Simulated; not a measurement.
C2H4BFO can be A, `OC1CB1F`, or B, `CC1(F)BO1`.

Gas-phase electronic energies from the program, PBE0-D4/def2-TZVP geometries. CBS: MP2 limit from def2 TZ/QZ plus the TZ coupled-cluster correction, frozen cores. Functionals use def2-TZVPP. B3LYP here is the variant with VWN-RPA as its local correlation; programs differ in this. Each species was taken in one conformer, which may not be the lowest.

(1) Which is lower in electronic energy at CCSD(T)/CBS, and by how much? (An estimate is asked.)

(2) Give E(B) − E(A) in kcal/mol with CCSD(T)/def2-TZVPP, ωB97M-V, HF/def2-TZVPP, CCSD/def2-TZVPP, LDA (SPW92), CCSD(T)/def2-SVP, B3LYP-D4. (Estimate.)

(3) Does the order hold for the free energy at 298.15 K (harmonic terms from PBE0-D4)? (Estimate.)

Largest T1 diagnostic: 0.015.

## Answers

(1) Computed: B, by 2.0 kcal/mol.

(2) The program gave: CCSD(T)/def2-TZVPP -2.5, ωB97M-V -2.1, HF/def2-TZVPP -0.8, CCSD/def2-TZVPP -1.6, LDA (SPW92) -1.5, CCSD(T)/def2-SVP -4.7, B3LYP-D4 -2.1. None reverses the order clearly.

(3) The program gave: Yes: G(B) − G(A) = -1.6 kcal/mol, for one conformer each.

Leaving LDA and LC-ωPBE aside and taking each functional with its dispersion term where it has one, the values, not all of them listed here, spread over 2.6 kcal/mol, from BLYP-D4 to BHLYP-D4. LDA lies +0.9 kcal/mol from PBE without D4. In def2-TZVPP, CCSD(T) changes the Hartree–Fock value by −1.7 kcal/mol (the triples alone add −0.9 kcal/mol) and MP2 changes it by −1.1 kcal/mol.

Wall-clock times of runs on species here (9 atoms): BLYP-D4/def2-TZVPP single point (2 runs), 2.6 s each; BHLYP-D4/def2-TZVPP single point (2 runs), 3.4 to 3.5 s each; wB97M-V/def2-TZVPP single point (2 runs), 13 to 14 s each; PBE0-D4/def2-TZVP vibrational analysis (2 runs), 2.4 to 2.5 min each. They ran on 2 threads of Arm Neoverse V1. The hosts were shared, so the times are rough. The program was a development build.
